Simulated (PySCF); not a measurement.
# Substituent effects on chemical shifts

Parent skeleton `[CH2:1]1[CH2:2][CH2:3][AlH:4][CH2:5]1`; one hydrogen on atom 4 is replaced by X. Hydrogens on one atom are averaged.

PySCF 2.14.0 with density-fitted response routines calculation with geometry from PBE0-D3(BJ)/def2-SVP and GIAO PBE0/pcSseg-1 shieldings; no relativistic terms, isolated molecule, a single conformation, equivalent nuclei averaged.

Chemical shifts δ = σref − σ; TMS for ¹³C (σ = 184.41 ppm), ¹H (σ = 31.27 ppm); ²⁷Al (σ = 489.28 ppm) against AlH4-, all at this level.

Parent (X = H): C1/C2 30.2, C3/C5 12.3, Al4 251.6, H(C1)/H(C2) 1.64, H(C3)/H(C5) 0.25 ppm. Effects are Δδ = δ(X) − δ(H), positive for deshielding.

Question: Give Δδ (ppm) for X = nPr, N(SiH3)2, isopropenyl.

Answer: 
```csv
X,SMILES,C1/C2,C3/C5,Al4,H(C1)/H(C2),H(C3)/H(C5)
nPr,CC[CH2][Al]1[CH2]CC[CH2]1,+0.1,-1.7,+11.4,-0.05,-0.11
N(SiH3)2,[SiH3][N]([SiH3])[Al]1[CH2]CC[CH2]1,-1.4,-7.4,-69.6,-0.11,-0.09
isopropenyl,C=[C](C)[Al]1[CH2]CC[CH2]1,-0.2,-4.4,-21.5,-0.02,-0.07
```

Question: Which position responds most, and to which substituents?

Answer: Al4: from -69.6 ppm with N(SiH3)2 to +11.4 ppm with nPr.

Cost: 4 timed runs behind this (PBE0/pcSseg-1 NMR shielding; inputs of 14 to 23 atoms) took 8.6 to 86 s of wall time each, on one thread of Arm Neoverse N1 or Arm Neoverse V1 (where recorded). Some hosts were shared, so the times are rough.
